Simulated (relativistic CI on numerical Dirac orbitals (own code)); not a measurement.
**Bk LXIX: computed level list**

These numbers are calculated, not measured: Dirac-Coulomb-Breit CI, orbitals from a KLI potential per configuration, a model potential for QED, unscaled Slater integrals (own radial code, finite nucleus).

Configurations in the expansion (outside the closed core [Ar]): 3d10 4s, 3d10 4p, 3d10 4d, 3d10 4f, 3d10 5s, 3d10 5p, 3d10 5d, 3d10 5f, 3d10 5g, 3d9 4p2, 3d9 4s2, 3d8 4s 4p2, 3d10 6s, 3d9 4p 4d, 3d10 6p, 3d10 6d. Levels of other configurations are missing.

```csv
No.,Configuration,Term,J,E (10³ cm⁻¹),%,Next component (%),Landé g,jj configuration (%)
41,3d9 4p 4d,2F°,7/2,32173.0,36,24 2G°,1.072,3d5/2^5 4p1/2 4d3/2 (100)
42,3d9 4p2,4F,3/2,32185.0,43,25 4D,0.858,3d3/2^3 3d5/2^6 4p1/2 4p3/2 (100)
43,3d9 4p2,4F,5/2,32192.8,55,22 2D,1.037,3d3/2^3 3d5/2^6 4p1/2 4p3/2 (100)
44,3d9 4p 4d,2D°,5/2,32206.0,32,19 2F°,1.147,3d5/2^5 4p1/2 4d3/2 (100)
45,3d9 4p2,2G,7/2,32219.1,60,24 2F,0.995,3d3/2^3 3d5/2^6 4p1/2 4p3/2 (100)
46,3d9 4p2,2P,1/2,32245.3,43,34 4P,1.646,3d3/2^3 3d5/2^6 4p1/2 4p3/2 (100)
47,3d9 4p2,2F,5/2,32268.7,52,25 2D,1.045,3d3/2^3 3d5/2^6 4p1/2 4p3/2 (100)
48,3d9 4p2,2D,3/2,32277.1,41,27 2P,1.180,3d3/2^3 3d5/2^6 4p1/2 4p3/2 (100)
49,3d9 4p 4d,2P°,1/2,32751.0,48,25 4P°,1.335,3d5/2^5 4p1/2 4d5/2 (100)
50,3d9 4p 4d,4F°,9/2,32752.0,58,21 4G°,1.234,3d5/2^5 4p1/2 4d5/2 (100)
51,3d9 4p 4d,2D°,3/2,32758.8,51,21 2P°,0.992,3d5/2^5 4p1/2 4d5/2 (99)
52,3d9 4p 4d,2H°,11/2,32784.1,41,32 4H°,1.137,3d5/2^5 4p1/2 4d5/2 (100)
53,3d9 4p 4d,2D°,5/2,32807.5,31,27 4P°,1.245,3d5/2^5 4p1/2 4d5/2 (100)
54,3d9 4p 4d,4D°,7/2,32820.8,31,30 2F°,1.187,3d5/2^5 4p1/2 4d5/2 (100)
55,3d9 4p 4d,2P°,3/2,32829.8,29,29 2D°,1.279,3d5/2^5 4p1/2 4d5/2 (100)
56,3d9 4p 4d,2F°,7/2,32834.8,29,27 4D°,1.167,3d5/2^5 4p1/2 4d5/2 (100)
57,3d9 4p 4d,2F°,5/2,32844.5,38,28 2D°,1.085,3d5/2^5 4p1/2 4d5/2 (100)
58,3d9 4p 4d,2G°,9/2,32852.5,37,27 4G°,1.128,3d5/2^5 4p1/2 4d5/2 (100)
59,3d9 4p 4d,4D°,1/2,33137.4,42,41 2P°,0.649,3d5/2^5 4p1/2 4d5/2 (89)
60,3d9 4p2,4F,9/2,33758.7,66,34 2G,1.242,3d5/2^5 4p3/2^2 (100)
61,3d9 4p2,2F,7/2,33759.4,52,38 4D,1.234,3d5/2^5 4p3/2^2 (100)
62,3d9 4p2,2P,1/2,33776.4,68,20 2S,0.976,3d5/2^5 4p3/2^2 (100)
63,3d9 4p2,2D,5/2,33804.1,62,18 4D,1.227,3d5/2^5 4p3/2^2 (100)
64,3d9 4p2,2P,3/2,33812.6,48,33 2D,1.201,3d5/2^5 4p3/2^2 (100)
65,3d9 4p 4d,4H°,7/2,33885.1,60,31 2G°,0.760,3d3/2^3 3d5/2^6 4p1/2 4d3/2 (100)
66,3d9 4p2,2D,5/2,33910.6,64,14 2F,1.182,3d5/2^5 4p3/2^2 (100)
67,3d9 4p 4d,2D°,3/2,33928.8,44,38 4F°,0.754,3d3/2^3 3d5/2^6 4p1/2 4d3/2 (100)
68,3d9 4p 4d,4G°,5/2,33969.0,46,39 2F°,0.764,3d3/2^3 3d5/2^6 4p1/2 4d3/2 (100)
69,3d9 4p 4d,2P°,1/2,34035.7,50,28 4D°,0.830,3d3/2^3 3d5/2^6 4p1/2 4d3/2 (99)
70,3d9 4p 4d,2F°,5/2,34132.0,41,38 4G°,0.791,3d3/2^3 3d5/2^6 4p1/2 4d3/2 (100)
71,3d9 4p 4d,2D°,3/2,34174.0,42,32 4F°,0.800,3d3/2^3 3d5/2^6 4p1/2 4d3/2 (100)
72,3d9 4p 4d,2P°,1/2,34487.0,77,16 4D°,0.668,3d3/2^3 3d5/2^6 4p1/2 4d3/2 (90)
73,3d9 4p 4d,4P°,1/2,34684.6,52,23 4D°,1.721,3d3/2^3 3d5/2^6 4p1/2 4d5/2 (100)
74,3d9 4p 4d,4D°,3/2,34713.2,36,17 4F°,1.107,3d3/2^3 3d5/2^6 4p1/2 4d5/2 (100)
75,3d9 4p 4d,2H°,9/2,34740.6,37,29 4H°,0.994,3d3/2^3 3d5/2^6 4p1/2 4d5/2 (100)
76,3d9 4p 4d,2F°,7/2,34743.2,30,22 4G°,1.050,3d3/2^3 3d5/2^6 4p1/2 4d5/2 (100)
77,3d9 4p 4d,4F°,5/2,34754.8,32,18 2D°,1.035,3d3/2^3 3d5/2^6 4p1/2 4d5/2 (100)
78,3d9 4p 4d,2P°,3/2,34783.1,30,22 4P°,1.335,3d3/2^3 3d5/2^6 4p1/2 4d5/2 (100)
79,3d9 4p 4d,2F°,7/2,34802.8,28,26 2G°,1.041,3d3/2^3 3d5/2^6 4p1/2 4d5/2 (100)
80,3d9 4p 4d,2D°,5/2,34816.6,32,19 4F°,1.147,3d3/2^3 3d5/2^6 4p1/2 4d5/2 (100)
81,3d9 4p 4d,4P°,5/2,35535.4,50,28 4D°,1.399,3d5/2^5 4p3/2 4d3/2 (99)
82,3d9 4p 4d,4P°,1/2,35560.4,38,31 2P°,1.673,3d5/2^5 4p3/2 4d3/2 (99)
83,3d9 4p 4d,2G°,9/2,35563.7,36,34 4G°,1.122,3d5/2^5 4p3/2 4d3/2 (99)
84,3d9 4p 4d,2P°,3/2,35565.7,26,23 4P°,1.357,3d5/2^5 4p3/2 4d3/2 (99)
85,3d9 4p 4d,4F°,7/2,35567.3,26,25 2F°,1.126,3d5/2^5 4p3/2 4d3/2 (100)
86,3d9 4p 4d,2H°,11/2,35589.9,49,33 4H°,1.122,3d5/2^5 4p3/2 4d3/2 (99)
87,3d9 4p 4d,4F°,7/2,35610.1,29,24 2G°,1.141,3d5/2^5 4p3/2 4d3/2 (99)
88,3d9 4p 4d,2F°,5/2,35613.9,58,24 4F°,0.951,3d5/2^5 4p3/2 4d3/2 (99)
89,3d9 4p 4d,2P°,1/2,35626.2,67,27 4D°,0.568,3d5/2^5 4p3/2 4d3/2 (99)
90,3d9 4p 4d,2F°,5/2,35643.8,29,24 4D°,1.114,3d5/2^5 4p3/2 4d3/2 (100)
91,3d9 4p 4d,2D°,3/2,35644.1,51,20 2P°,0.966,3d5/2^5 4p3/2 4d3/2 (99)
92,3d9 4p 4d,2F°,5/2,35649.8,29,27 2D°,1.160,3d5/2^5 4p3/2 4d3/2 (98)
93,3d9 4p 4d,2G°,9/2,35660.2,39,27 4G°,1.120,3d5/2^5 4p3/2 4d3/2 (98)
94,3d9 4p 4d,2D°,3/2,35668.4,30,26 4D°,1.162,3d5/2^5 4p3/2 4d3/2 (100)
95,3d9 4p 4d,2F°,7/2,35686.9,31,28 4F°,1.134,3d5/2^5 4p3/2 4d3/2 (99)
96,3d9 4p2,2D,3/2,35702.0,34,32 4D,1.181,3d3/2^3 3d5/2^6 4p3/2^2 (100)
97,3d9 4p2,4P,1/2,35720.7,55,22 2P,1.883,3d3/2^3 3d5/2^6 4p3/2^2 (100)
98,3d9 4p2,2F,7/2,35722.3,39,31 2G,1.087,3d3/2^3 3d5/2^6 4p3/2^2 (100)
99,3d9 4p2,2F,5/2,35723.4,33,26 4D,1.111,3d3/2^3 3d5/2^6 4p3/2^2 (100)
100,3d9 4p2,2D,3/2,35855.6,68,17 4F,0.809,3d3/2^3 3d5/2^6 4p3/2^2 (100)
101,3d9 4p 4d,4H°,13/2,36125.2,100,,1.217,3d5/2^5 4p3/2 4d5/2 (100)
102,3d9 4p 4d,2D°,5/2,36182.4,58,25 4P°,1.244,3d5/2^5 4p3/2 4d5/2 (99)
103,3d9 4p 4d,2P°,3/2,36195.6,59,16 2D°,1.269,3d5/2^5 4p3/2 4d5/2 (99)
104,3d9 4p 4d,4F°,9/2,36200.7,53,42 2G°,1.215,3d5/2^5 4p3/2 4d5/2 (100)
105,3d9 4p 4d,4G°,11/2,36220.1,78,21 2H°,1.220,3d5/2^5 4p3/2 4d5/2 (100)
106,3d9 4p 4d,2F°,7/2,36223.1,49,42 4D°,1.230,3d5/2^5 4p3/2 4d5/2 (100)
107,3d9 4p 4d,2F°,7/2,36263.8,54,28 4D°,1.197,3d5/2^5 4p3/2 4d5/2 (100)
108,3d9 4p 4d,2D°,5/2,36275.4,52,19 4P°,1.209,3d5/2^5 4p3/2 4d5/2 (99)
109,3d9 4p 4d,4F°,9/2,36277.4,50,42 2G°,1.204,3d5/2^5 4p3/2 4d5/2 (100)
110,3d9 4p 4d,2P°,1/2,36293.4,50,31 2S°,1.274,3d5/2^5 4p3/2 4d5/2 (99)
```

Energies count from the lowest computed level; ° marks odd parity. Filled j subshells are mostly left out of the jj labels.

The mean weight of the leading LS term, summed over parents, in these 70 levels is 46 %, and that of the leading jj configuration (from the same eigenvectors) 99 %, so jj coupling describes them better and the LS labels are nominal.

At this charge energies of transitions that change n are usually good to better than 1 %, and those within a shell (Δn = 0) to a few per cent.

LS names give the leading component of a level, which can be under half, so a name can repeat, a term be missing and a line seem to break the LS rules.

The calculation behind this took 0.58 s on one thread (processor not recorded).
